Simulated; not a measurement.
(MeMg-mu-H)2 (C₂H₈Mg₂), relaxed as a singlet with RKS r2SCAN-D4/def2-SVP, starting from the GFN2-xTB geometry. Force threshold 0.02 eV/Å.

Start:

Cartesian coordinates in Å:
```
C 0.517 -1.643 2.974
C -0.434 1.616 -3.002
Mg 0.040 -0.598 1.259
Mg -0.324 0.706 -1.154
H -0.785 -1.043 -0.443
H 0.456 1.168 0.565
H -0.283 -2.314 3.287
H 0.747 -0.979 3.808
H 1.403 -2.251 2.775
H -0.255 2.688 -2.937
H 0.325 1.188 -3.660
H -1.405 1.463 -3.473
```

| step | energy (eV) | largest force component (eV/Å) | SCF passes |
| --- | --- | --- | --- |
| 1 | -13084.5473 | 0.477 | 25 |
| 2 | -13084.5750 | 0.485 | 26 |
| 3 | -13084.6389 | 0.097 | 27 |
| 4 | -13084.6430 | 0.007 | 27 |
| 5 | -13084.6443 | 0.068 | 27 |
| 6 | -13084.6448 | 0.033 | 28 |
| 7 | -13084.6451 | 0.002 | 29 |

Force components are those of the run's own axes.

End:

| atom | x (Å) | y (Å) | z (Å) |
| --- | --- | --- | --- |
| C1 | 0.4910 | -1.6601 | 3.0376 |
| C2 | -0.4824 | 1.6572 | -3.0405 |
| Mg3 | 0.1778 | -0.6551 | 1.2300 |
| Mg4 | -0.2130 | 0.6783 | -1.2117 |
| H5 | -0.5999 | -1.0117 | -0.4564 |
| H6 | 0.5559 | 1.0383 | 0.4780 |
| H7 | -0.3672 | -2.2939 | 3.3241 |
| H8 | 0.6728 | -0.9713 | 3.8816 |
| H9 | 1.3672 | -2.3325 | 2.9919 |
| H10 | -0.3426 | 2.7500 | -2.9636 |
| H11 | 0.2310 | 1.3056 | -3.8082 |
| H12 | -1.4904 | 1.4952 | -3.4627 |

By distances, no bond broke or formed. The bond that changes most is Mg4–H5, from 1.94 to 1.89 Å (atoms count from 1).

The force fell under the threshold at step 4, but the optimiser went on and released 0.002 eV more. No frequencies were taken in this run, so the end may be a saddle point.

Run time 23 s (2 threads of Intel Xeon Platinum 8259CL on a shared host).
